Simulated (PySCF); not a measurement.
**Ions at one geometry of [Ac(H2CO)]3+**

PySCF 2.14.0, RKS PBE0, Ac Stuttgart RSC 1997 with ECP60, O def2-SVP, C def2-SVP, H def2-SVP; non-relativistic Hamiltonian with scalar-relativistic core potentials where named; density fitting; no spin-orbit coupling; singlets restricted, open shells unrestricted. The geometry is relaxed for charge +3, singlet, vacuum:

```xyz
5

Ac    0.0000    0.0000   -0.1283
O     0.0000    0.0000    2.1587
C     0.0000    0.0000    3.4182
H     0.9659    0.0000    3.9662
H    -0.9659    0.0000    3.9662
```

Energies count from the relaxed state; an electron taken off or put on is at rest in vacuum. Charges and spins are Mulliken's.

```
                     state  energy (eV)  spin squared  charge on Ac1 (e)  spin on Ac1 (e)  dipole about the centre of mass (D)
charge +3, singlet, vacuum         0.00          0.00               2.53             0.00                                 5.27
charge +2, doublet, vacuum       -15.56          0.76               1.88             0.65                                 0.35
```

What does the state charge +4, doublet, vacuum give?

energy (eV) 26.66, spin squared 0.76, charge on Ac1 (e) 2.80, spin on Ac1 (e) 0.01, dipole about the centre of mass (D) 15.84.

With an electron taken off (doublet) the charges change, summed by element, by Ac +0.27 e, O +0.27 e, C +0.16 e, H +0.30 e. The vertical ionisation energy is 26.66 eV, against −ε(HOMO) = 23.96 eV of the relaxed state. The level lies 2.7 eV too high, as is usual for semilocal functionals and global hybrids, which keep a self-interaction error.

With an electron put on (doublet) the charges change, summed by element, by Ac -0.65 e, O +0.01 e, C -0.21 e, H -0.16 e. The vertical electron affinity is 15.56 eV, against −ε(LUMO) = 17.59 eV of the relaxed state.

Open shells may have lower solutions than those found.

Timing: 4 timed runs behind this (inputs of 5 atoms) took 4 to 34 s of wall time each, on 2 threads of Arm Neoverse V1. The hosts were shared with other jobs.
